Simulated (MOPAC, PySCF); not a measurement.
C2H2OS, SMILES `O=CC=S` (O–C–C–S torsion 180°), neutral singlet in the gas phase. 

Z-matrix (Å, degrees):
```
C
H 1 1.0894
C 1 1.4908 2 114.60
O 3 1.2052 1 122.29 2 0.01
H 3 1.1054 4 122.86 1 180.00
S 1 1.6114 2 123.00 3 -179.99
```
Charge 0, spin multiplicity 1.

All levels are single points at this geometry (B3LYP-D3(BJ)/def2-TZVP); Pople sets use spherical d functions. Orbital energies aren't observables, and empty levels follow the basis.

```
level                      HOMO (eV)  LUMO (eV)  gap (eV)  dipole (D)  vertical IE, Delta-SCF (eV)
-------------------------  ---------  ---------  --------  ----------  ---------------------------
M06-2X/def2-TZVP in PySCF      -8.58      -2.84      5.74        1.23                         9.86
B3LYP/3-21G in PySCF           -6.85      -3.75      3.11        0.45                            –
B3LYP/6-311+G** in PySCF       -7.17      -4.08      3.09        1.19                            –
M06-2X/6-31G* in PySCF         -8.42      -2.67      5.75        0.88                            –
PBE/6-31G* in PySCF            -5.80      -4.51      1.30        0.63                         9.16
SVWN5/6-31G* in PySCF          -5.91      -4.70      1.21        0.72                            –
HF/3-21G in PySCF             -10.29      -0.06     10.23        0.65                            –
HF/6-31G* in PySCF            -10.26       0.04     10.29        0.95                            –
HF/STO-3G in PySCF             -7.01       4.19     11.20        0.96                            –
AM1 in MOPAC                   -9.22      -2.00      7.22        0.33                            –
PM3 in MOPAC                   -9.59      -2.43      7.16        0.16                            –
PM6 in MOPAC                   -9.49      -2.25      7.24        1.91                            –
PM7 in MOPAC                   -9.34      -2.21      7.13        1.73                            –
```
